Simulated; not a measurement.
def2 core potentials replace the inner electrons of In. The geometry has C3v symmetry (within 0.05 Å) and had no frequency check at the DFT level, so a distortion to lower symmetry isn't ruled out.

# As7In7H20 rod of 2 cages (charge 0, multiplicity 1)

Method: PBE-D3(BJ)/def2-SVP.

```yaml
HOMO: -5.64 eV
dipole_moment: 9.81 D
LUMO: -2.43 eV
HOMO–LUMO gap: 3.22 eV
vertical ionisation energy (Delta-SCF): 7.37 eV
total_energy: -16990.0441 Ha
```

Bonds (Å): In1–As2 2.644, In1–As3 2.644, In1–As4 2.782, In1–H15 1.739, As2–In5 2.780, As2–In7 2.645, As2–H16 1.531, As3–In6 2.780, As3–In8 2.645, As3–H17 1.531, As4–In9 2.682, As4–H18 1.529, As4–H19 1.529, In5–As10 2.697, In5–H20 1.742, In5–H21 1.742, In6–As10 2.697, In6–H22 1.742, In6–H23 1.742, In7–As11 2.645, In7–As12 2.782, In7–H24 1.739, In8–As11 2.645, In8–As13 2.782, In8–H25 1.739, In9–As12 2.682, In9–As13 2.682, In9–H26 1.733, As10–In14 2.697, As10–H27 1.533, As11–In14 2.780, As11–H28 1.531, As12–H29 1.529, As12–H30 1.529, As13–H31 1.529, As13–H32 1.529, In14–H33 1.742, In14–H34 1.742. Bond angles (°): As2–In1–As3 103.6, As2–In1–As4 105.4, As2–In1–H15 119.0, As3–In1–As4 105.4, As3–In1–H15 119.0, As4–In1–H15 103.1, In1–As2–In5 111.1, In1–As2–In7 116.6, In1–As2–H16 103.7, In5–As2–In7 111.1, In5–As2–H16 110.1, In7–As2–H16 103.7, In1–As3–In6 111.1, In1–As3–In8 116.6, In1–As3–H17 103.7, In6–As3–In8 111.1, In6–As3–H17 110.1, In8–As3–H17 103.7, In1–As4–In9 126.5, In1–As4–H18 110.3, In1–As4–H19 110.3, In9–As4–H18 104.9, In9–As4–H19 104.9, H18–As4–H19 95.6, As2–In5–As10 93.5, As2–In5–H20 103.5, As2–In5–H21 103.5, As10–In5–H20 110.7, As10–In5–H21 110.7, H20–In5–H21 128.4, As3–In6–As10 93.5, As3–In6–H22 103.5, As3–In6–H23 103.5, As10–In6–H22 110.7, As10–In6–H23 110.7, H22–In6–H23 128.4, As2–In7–As11 103.6, As2–In7–As12 105.4, As2–In7–H24 119.0, As11–In7–As12 105.4, As11–In7–H24 119.0, As12–In7–H24 103.1, As3–In8–As11 103.6, As3–In8–As13 105.4, As3–In8–H25 119.0, As11–In8–As13 105.4, As11–In8–H25 119.0, As13–In8–H25 103.1, As4–In9–As12 96.4, As4–In9–As13 96.4, As4–In9–H26 120.6, As12–In9–As13 96.4, As12–In9–H26 120.6, As13–In9–H26 120.6, In5–As10–In6 117.6, In5–As10–In14 117.6, In5–As10–H27 99.0, In6–As10–In14 117.6, In6–As10–H27 99.0, In14–As10–H27 99.0, In7–As11–In8 116.5, In7–As11–In14 111.1, In7–As11–H28 103.7, In8–As11–In14 111.1, In8–As11–H28 103.7, In14–As11–H28 110.1, In7–As12–In9 126.5, In7–As12–H29 110.3, In7–As12–H30 110.3, In9–As12–H29 104.9, In9–As12–H30 104.9, H29–As12–H30 95.6, In8–As13–In9 126.5, In8–As13–H31 110.3, In8–As13–H32 110.3, In9–As13–H31 104.9, In9–As13–H32 104.9, H31–As13–H32 95.6, As10–In14–As11 93.5, As10–In14–H33 110.7, As10–In14–H34 110.7, As11–In14–H33 103.5, As11–In14–H34 103.5, H33–In14–H34 128.4.
Charge 0, spin multiplicity 1.
